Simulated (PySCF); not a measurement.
Stepwise substitution at one centre (Sn SiH3-C2H5). Gas-phase values, no solvent. One relaxed conformer stands for each flexible species; it need not be the lowest. Strings in code marks are SMILES.

The HOMO–LUMO gap from two functionals at the same geometries (PBE0-D3(BJ)/def2-SVP), both in PySCF: PBE-D3(BJ)/def2-TZVP and B3LYP-D3(BJ)/def2-TZVP. B3LYP has the VWN-RPA correlation part, as in Gaussian. 

```tsv
species	B3LYP-D3(BJ)/def2-TZVP (eV)
0 of 4 SiH3 replaced by C2H5 (`[SiH3][Sn]([SiH3])([SiH3])[SiH3]`)	6.70
1 of 4 SiH3 replaced by C2H5 (`C[CH2][Sn]([SiH3])([SiH3])[SiH3]` (C–C–Sn–Si torsion 58°))	6.59
2 of 4 SiH3 replaced by C2H5	6.66
4 of 4 SiH3 replaced by C2H5	7.13
```

Task: What does PBE-D3(BJ)/def2-TZVP give for each?

Result: 
- 0 of 4 SiH3 replaced by C2H5 (`[SiH3][Sn]([SiH3])([SiH3])[SiH3]`): 5.31
- 1 of 4 SiH3 replaced by C2H5 (`C[CH2][Sn]([SiH3])([SiH3])[SiH3]` (C–C–Sn–Si torsion 58°)): 5.21
- 2 of 4 SiH3 replaced by C2H5: 5.29
- 4 of 4 SiH3 replaced by C2H5: 5.66
Over these rows, drawn at random from the members with no instability flagged (it was tested for open shells, ions and some series alone), PBE minus B3LYP-D3(BJ): mean -1.40 eV, from -1.47 eV to -1.38 eV.
